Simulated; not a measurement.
All-electron atom: Np III in [Rn] 5f3.5 7s1.5 (fractional occupations, a model configuration).

Calculated with a radial shooting solver on a logarithmic mesh with Libxc functionals: Dirac Kohn-Sham, PBE, spin-unpolarised, spherical densities, finite nucleus; open shells are shared between the two j in proportion to 2j + 1; Fermi nuclear charge, rms radius 5.7436 fm.

Energy parts (hartree):
| part | energy |
|---|---|
| total | -28859.2539 |
| kinetic | 35496.7950 |
| electron-nucleus | -74554.4732 |
| Hartree | 10685.8956 |
| exchange-correlation | -487.4713 |

Orbitals (lengths in bohr, moments of r in powers of bohr; <r^-3> diverges for s and p1/2; r(90%) holds 90 % of the orbital's charge):
orbital  occ.  eigenvalue (hartree)  r(90%)  <r^-3>
1s1/2       2             -4364.101  0.0249       -
2s1/2       2             -819.0426  0.0881       -
2p1/2       2             -790.9635  0.0762       -
2p3/2       4             -642.5491  0.0899   36750
3s1/2       2             -208.0283   0.214       -
3p1/2       2             -195.0565   0.206       -
3p3/2       4             -160.7648   0.232    9159
3d3/2       4             -139.9746   0.207    1632
3d5/2       6             -133.0563   0.214    1248
4s1/2       2             -53.87664   0.451       -
4p1/2       2             -47.97319   0.453       -
4p3/2       4             -38.98407   0.504    2430
4d3/2       4             -29.51951   0.512   407.0
4d5/2       6             -27.87100   0.527   302.8
4f5/2       6             -15.42826   0.534   75.21
4f7/2       8             -14.99459   0.542   70.29
5s1/2       2             -12.57085   0.923       -
5p1/2       2             -10.25346   0.966       -
5p3/2       4              -8.09647    1.08   581.0
5d3/2       4              -4.68357    1.23   80.92
5d5/2       6              -4.36167    1.27   59.35
5f5/2     1.5              -0.81045    2.10   6.962
5f7/2       2              -0.77242    2.15   6.349
6s1/2       2              -2.45804    2.02       -
6p1/2       2              -1.77216    2.27       -
6p3/2       4              -1.40253    2.59   96.14
7s1/2     1.5              -0.61402    4.76       -

The highest occupied level is 7s1/2 at -16.708 eV. The electron density at the nucleus is 6.755e+06 e/bohr^3. Summed over all electrons, <r^2> = 68.98 bohr^2, which gives a Langevin (diamagnetic) susceptibility term of -54.6 x 10^-6 cm^3/mol. The density falls to 0.001 e/bohr^3 at r = 4.55 bohr.

The calculation behind this needed 0.27 s of wall time on one thread (processor not recorded).
